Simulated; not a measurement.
Problem. Db10+, configuration [Rn] 5f9. Method: Dirac Kohn-Sham, LB94 model potential, spin-unpolarised, spherical densities, finite nucleus; open shells fill j = l - 1/2 first; Fermi nuclear charge, rms radius 5.96 fm (estimated from 0.836 A^(1/3) + 0.57 fm); computed with a radial shooting solver on a logarithmic mesh with Libxc functionals. Some entries of the table are withheld. Estimate them.

orbital,occ.,eigenvalue (Ry),r(max) (bohr)
1s1/2,2,-11887.42,0.006211
2s1/2,2,-2355.073,0.03906
2p1/2,2,-2288.993,(1)
2p3/2,4,-1728.567,(2)
3s1/2,2,(3),0.1114
3p1/2,2,-597.6705,0.1020
3p3/2,4,-464.3040,0.1231
3d3/2,4,-413.5592,0.09361
3d5/2,6,-389.0111,0.09899
4s1/2,2,-182.7950,0.2470
4p1/2,2,-167.5349,0.2414
4p3/2,4,-130.6721,0.2809
4d3/2,4,-106.4828,0.2672
4d5/2,6,-100.1414,0.2778
4f5/2,6,-68.37001,0.2292
4f7/2,8,-66.54875,0.2338
5s1/2,2,-54.09847,0.4952
5p1/2,2,-47.53332,(4)
5p3/2,4,-37.28972,(5)
5d3/2,4,-27.57697,0.6043
5d5/2,6,-26.05588,0.6267
6s1/2,2,(6),0.9859
6p1/2,2,-16.02402,1.038
5f5/2,6,-14.79499,0.6925
5f7/2,3,-14.49148,0.7049
6p3/2,4,-13.64436,1.201

Solution. 
(1) 2p1/2 r(max) (bohr): 0.02646
(2) 2p3/2 r(max) (bohr): 0.03730
(3) 3s1/2 eigenvalue (Ry): -629.6083
(4) 5p1/2 r(max) (bohr): 0.5021
(5) 5p3/2 r(max) (bohr): 0.5787
(6) 6s1/2 eigenvalue (Ry): -18.38087

The run behind this took 0.24 s of wall time on one thread (processor not recorded).
